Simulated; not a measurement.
Reaction (hydrogenolysis of a C–C bond): `C[CH]([SiH3])[AlH][NH2]` + H₂ → `[NH2][AlH][CH2][SiH3]` + CH₄

Program: an electronic-structure code. Geometries: PBE0-D4/def2-TZVP. ΔE: electronic, gas phase. CBS: MP2 limit from def2 TZ/QZ plus the TZ coupled-cluster correction, frozen cores. This one scheme is used for every species. DFT in def2-TZVPP. One conformer a species, not always the lowest.

**Question.** Is it downhill or uphill in electronic energy at CCSD(T)/CBS, and by how much? (Best estimate.)

**Answer.** Computed: Downhill: ΔE = -89.8 kJ/mol.

**Question.** What do these levels give: B2PLYP, PBE, PBE0, HF/def2-TZVPP, MP2/def2-TZVPP, CCSD/def2-TZVPP? (An estimate is asked.)

**Answer.** The calculation gave: B2PLYP -98.2, PBE -93.7, PBE0 -96.9, HF/def2-TZVPP -114.8, MP2/def2-TZVPP -87.2, CCSD/def2-TZVPP -95.4 kJ/mol.

Largest T1 diagnostic among the species: 0.011.

The D4 term adds +11.3 kJ/mol with B3LYP and +6.3 kJ/mol with PBE0; it sums over pairs of atoms, weighted by their polarisabilities, and B3LYP, whose exchange is more repulsive, gets the larger term. From PBE to PBE0 (25 % exact exchange), in def2-TZVPP and without D4, ΔE moves by −3.2 kJ/mol.

B3LYP here is the variant with VWN-RPA as its local correlation; programs differ in this.

Wall times of runs on species here (2 to 15 atoms): PBE0-D4/def2-TZVP vibrational analysis (3 runs), 0.15 s to 2.4 min each; CCSD(T)/def2-TZVPP single point (4 runs), 0.1 s to 15 min each. They ran on 2 to 4 threads of Arm Neoverse V2 or virtual AMD Turin (where recorded). Some hosts were shared, and the program was a development build.
